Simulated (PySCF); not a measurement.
C₂H₅GeO₂S (charge -1).
Numbering: `[CH3:1][S:2][GeH2:3][C:4](=[O:5])[O-:6]` (hydrogens: H7, H8, H9 on C1; H10, H11 on Ge3)

Cartesian coordinates in Å at the PBE0-D3(BJ)/def2-SVP level; atoms count from 1:
```xyz
11
C2H5GeO2S angstrom
C     -1.504    0.178   -0.755
S     -1.209   -1.166    0.441
Ge     1.010   -0.799    0.829
C      1.533    0.867   -0.336
O      1.824    0.550   -1.487
O      1.406    1.925    0.271
H     -0.821    0.098   -1.612
H     -2.547    0.093   -1.098
H     -1.348    1.162   -0.289
H      1.099   -0.706    2.392
H      1.673   -2.184    0.510
```

Level: PBE0/pcSseg-1 in PySCF, non-relativistic, on one gas-phase PBE0-D3(BJ)/def2-SVP geometry that isn't relaxed in the solvent. The solvent is an IEF-PCM continuum (van der Waals radii × 1.2). Only the electrostatic response of the medium enters. Spin–orbit coupling is left out although an atom past zinc is present.

| run | E − E(gas) (kcal/mol) | HOMO (eV) | HOMO–LUMO gap (eV) |
| --- | --- | --- | --- |
| gas | 0.00 | -1.53 | 5.77 |
| P | -29.66 | -3.94 | 5.94 |
| Q | -46.85 | -5.28 | 6.05 |

The runs were made in benzene and tetrahydrofuran. Which run belongs to which solvent?

P = benzene, Q = tetrahydrofuran. The dielectric constants are 2.271 (benzene), 7.426 (tetrahydrofuran), and the energy falls further as ε rises. In this model the ground state sees the solvent through ε alone.

How constant is the ratio of the lowering to 1 − 1/ε?

| solvent | 1 − 1/ε | E − E(gas) (kcal/mol) | ratio (kcal/mol) | polarisation term (kcal/mol) |
| --- | --- | --- | --- | --- |
| benzene | 0.560 | -29.66 | -53.0 | -30.03 |
| tetrahydrofuran | 0.865 | -46.85 | -54.1 | -48.02 |

The ratio changes by +2.1 % in size from benzene to tetrahydrofuran. The polarisation term is half the interaction of the solute with the induced surface charges.

On one thread of an Arm Neoverse V1, shared host, this took 15 s and 1.1 GiB of memory at its peak. This is the whole shielding run at PBE0/pcSseg-1 in tetrahydrofuran, SCF included.
